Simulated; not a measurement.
Correlation energies from several functionals, in hartree. Species: Mc [Rn] 5f14 6d10 7s2 7p3; Cm43+ [Kr] 4d10 4f7; Hg+ [Xe] 4f14 5d10 6s1; Fr+ [Rn]. All-electron calculation, non-relativistic Kohn-Sham, LDA (Slater exchange, Perdew-Wang correlation), spin-polarised, spherical densities, point nucleus. Program: a radial shooting solver on a logarithmic mesh with Libxc functionals. Every spin shell is full or empty, so the densities are truly spherical. Functionals are evaluated on that one density, not self-consistently.

functional       Mc    Cm43+      Hg+      Fr+
PW92        -12.518  -6.6084  -8.2784  -9.0606
VWN5        -12.566  -6.6308  -8.3123  -9.0965
LYP         -6.3915  -3.0404  -4.3128  -4.6956
PW91        -8.1357  -3.8458  -5.2301  -5.7473
OP (B88)    -6.3068  -3.0441  -4.2311  -4.6094
TPSS        -7.6093  -3.4891  -4.8727  -5.3577
revTPSS     -7.6621  -3.5067  -4.9128  -5.4023
r2SCAN      -7.6740  -3.4803  -4.9242  -5.4048
B95         -9.5411  -4.7577  -6.0459  -6.6692

Cost: 4 timed runs behind this took 0.16 to 0.29 s of wall time each, on one thread (processor not recorded).
